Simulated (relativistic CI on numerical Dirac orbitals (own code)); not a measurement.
**Electric-dipole transitions in Rg⁷⁴⁺**

Calculated at this level of theory: Dirac-Coulomb-Breit CI, separate exchange-only KLI orbitals for each configuration, QED by a radiative potential, unscaled Slater integrals (own radial code, finite nucleus).

Configuration list (outside the closed core [Ar] 3d10): 4s²4p⁶4d, 4s²4p⁶4f, 4s²4p⁵4d², 4s²4p⁵4d4f, 4s4p⁶4d², 4s4p⁶4d4f, 4s²4p⁶5s, 4s²4p⁶5p, 4s²4p⁵4d5s, 4s²4p⁶5d, 4s²4p⁶5f, 4s²4p⁶5g, 4s²4p⁵4d5p, 4s4p⁶4f5s, 4p⁶4d²4f, 4s²4p⁵4d5d, 4s²4p⁶6s, 4p⁶4d³, 4p⁵4d⁴, 4p⁵4d³4f, 4p⁶4d4f², 4p⁶4f³, 4p⁵4d²4f², 4p⁵4d4f³, 4p⁶4f²5s, 4s4p⁶4f², 4s4p⁵4f³, 4s4p⁶4f5p, 4s4p⁵4f²5p, 4p⁶4f²5p. Double excitations out of closed p, d and f shells are left out; levels of such configurations are missing from the list, as are those of other unlisted configurations, and high levels can miss mixing partners. These lack a partner that the ground configuration has and come out too high: 4s²4p⁵4d5s, 4s²4p⁵4d5p, 4s²4p⁵4d5d, 4s²4p⁶5d, 4s²4p⁶5f.

```tsv
λ vac (Å)	Lower	Upper	A (s⁻¹)	log gf	S velocity/length
4.7395	4s²4p⁶4d ²D3/2 [1]	4s²4p⁵4d5d ²F°5/2 [325]	8.72e+13	0.25	0.97
4.7400	4s²4p⁶4d ²D5/2 [2]	4s²4p⁵4d5d ²F°7/2 [360]	6.41e+13	0.24	0.97
5.0203	4s²4p⁶4d ²D3/2 [1]	4s²4p⁶5f ²F°5/2 [270]	9.29e+13	0.32	0.95
5.3035	4s²4p⁶4d ²D5/2 [2]	4s²4p⁶5f ²F°7/2 [276]	1.05e+14	0.55	0.95
5.9969	4s²4p⁶4f ²F°7/2 [24]	4s²4p⁶5g ²G9/2 [334]	1.75e+14	0.98	0.93
6.5737	4s²4p⁶4d ²D3/2 [1]	4s²4p⁵4d5s ²F°5/2 [177]	3.96e+13	0.19	0.94
6.5960	4s²4p⁶4d ²D5/2 [2]	4s²4p⁵4d5s ²F°7/2 [212]	3.87e+13	0.30	0.94
10.172	4s²4p⁶4d ²D3/2 [1]	4s²4p⁵4d² ²D°3/2 [110]	6.74e+13	0.62	0.88
10.213	4s²4p⁶4d ²D5/2 [2]	4s²4p⁵4d² ²P°3/2 [118]	4.34e+13	0.43	0.92
10.238	4s²4p⁶4d ²D5/2 [2]	4s²4p⁵4d² ²F°7/2 [117]	4.33e+13	0.74	0.89
10.268	4s²4p⁶4d ²D5/2 [2]	4s²4p⁵4d² ²D°5/2 [116]	4.41e+13	0.62	0.88
11.065	4s²4p⁵4d² ²H°11/2 [13]	4s4p⁶4d² ²G9/2 [131]	2.77e+13	0.71	1.01
11.072	4s²4p⁵4d² ²G°7/2 [6]	4s4p⁶4d² ⁴F5/2 [120]	3.15e+13	0.54	0.99
11.111	4s²4p⁵4d² ⁴G°9/2 [9]	4s4p⁶4d² ⁴F7/2 [127]	2.75e+13	0.61	1.00
23.130	4s²4p⁶4d ²D3/2 [1]	4s²4p⁶4f ²F°5/2 [23]	8.26e+12	0.60	0.87
23.927	4s²4p⁵4d² ²G°7/2 [6]	4s²4p⁵4d4f ²H9/2 [44]	3.57e+12	0.49	0.98
24.455	4s²4p⁶4d ²D5/2 [2]	4s²4p⁵4d² ²D°5/2 [33]	7.20e+12	0.59	0.76
24.634	4s²4p⁶4d ²D5/2 [2]	4s²4p⁵4d² ²P°3/2 [32]	5.35e+12	0.29	0.85
24.870	4s²4p⁶4d ²D3/2 [1]	4s²4p⁵4d² ²D°3/2 [21]	5.29e+12	0.29	0.76
25.430	4s²4p⁶4d ²D5/2 [2]	4s²4p⁵4d² ²F°7/2 [31]	3.23e+12	0.40	0.80
```

Terms are leading LS components. Brackets give the number of a level in order of energy, since labels repeat. The list gives strong lines, with weight on those to low levels, among the lowest 400 of 8273 levels, so that lines to higher ones, which can be the strongest, are missing. Levels whose partners in the same complex of configurations lie outside the list can be far off, and so can their lines. Rates are taken at the computed energies, electric ones in the length gauge. A velocity-to-length ratio far from 1 marks an uncertain rate.

At this charge energies of transitions that change n are usually good to better than 1 %, and those within a shell (Δn = 0) to a few per cent.

LS names give the leading component of a level, which can be under half, so a name can repeat, a term be missing and a line seem to break the LS rules.

Cost: the calculation behind this took 16 s of wall time on one thread of Intel Xeon Platinum 8375C (Ice Lake). The host was shared with other jobs.
